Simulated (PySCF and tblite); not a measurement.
Electronic barriers of bond rotations, on GFN2-xTB stationary points: by GFN2-xTB itself (tblite) and by PBE0/pcSseg-1 + D3(BJ) single points (PySCF). Paths on which the two differ by 5 kcal/mol or more were left out, since the structures then suit only one of them.

```tsv
molecule	motion	GFN2-xTB (kcal/mol)	DFT (kcal/mol)
[CH:1]#[C:2][n:3]1[cH:4][cH:5][c:6]([O:7][CH3:8])[cH:9]1	rotation about the C6–O7 bond (torsion C5–C6–O7–C8 from -180° to 0°, rising)	3.5	3.1
[CH3:1][Se:2][Se:3][CH:4]([F:5])[F:6]	rotation about the Se2–Se3 bond (torsion C1–Se2–Se3–C4 from 86° to 274°, rising)	4.2	7.6
[CH3:1][CH2:2][S:3][S:4][CH3:5]	rotation about the S3–S4 bond (torsion C2–S3–S4–C5 from 91° to 259°, rising)	4.5	6.7
[CH2:1]=[CH:2]/[CH:3]=[C:4](\[CH3:5])[O:6][CH2:7][CH3:8]	rotation about the C2–C3 bond (torsion C1–C2–C3–C4 from 180° to 330°, rising)	6.0	5.8
[CH3:1][C:2](=[S:3])[c:4]1[n:5][c:6]([F:7])[n:8][s:9]1	rotation about the C4–C2 bond (torsion N5–C4–C2–C1 from 0° to 180°, rising)	6.4	8.3
[O:1]=[CH:2][c:3]1[cH:4][cH:5][s:6][cH:7]1	rotation about the C3–C2 bond (torsion C4–C3–C2–O1 from 180° to 360°, rising)	6.6	?
[CH2:1]=[CH:2][c:3]1[c:4]([Br:5])[c:6](=[S:7])[c:8]1=[O:9]	rotation about the C3–C2 bond (torsion C4–C3–C2–C1 from -180° to 0°, rising)	7.0	8.4
[CH3:1][C:2](=[S:3])/[CH:4]=[C:5](/[CH3:6])[SH:7]	rotation about the C2–C4 bond (torsion C1–C2–C4–C5 from 0° to 180°, rising)	7.4	6.6
[NH2:1]/[CH:2]=[CH:3]/[CH:4]=[S:5]	rotation about the C3–C4 bond (torsion C2–C3–C4–S5 from 0° to 179°, rising)	14.7	17.0
```

**Question.** Fit a straight line to the complete rows and predict the DFT barrier of O=Cc1ccsc1.

**Answer.** DFT = 0.79 + 1.065·GFN2 (8 points, rms 1.4 kcal/mol, correlation 0.928). At 6.6 this gives 7.8 kcal/mol; the calculation itself gave 9.2 kcal/mol, so the fit is off by 1.4. One far point carries much of this line.

For scale, the study of O=Cc1ccsc1 took 41 s on 1 thread of Intel Xeon 6975P-C, on a host shared with other jobs (rough), peak memory 0.72 GiB, launched as `OMP_NUM_THREADS=1 python ens_run.py task.json out`.
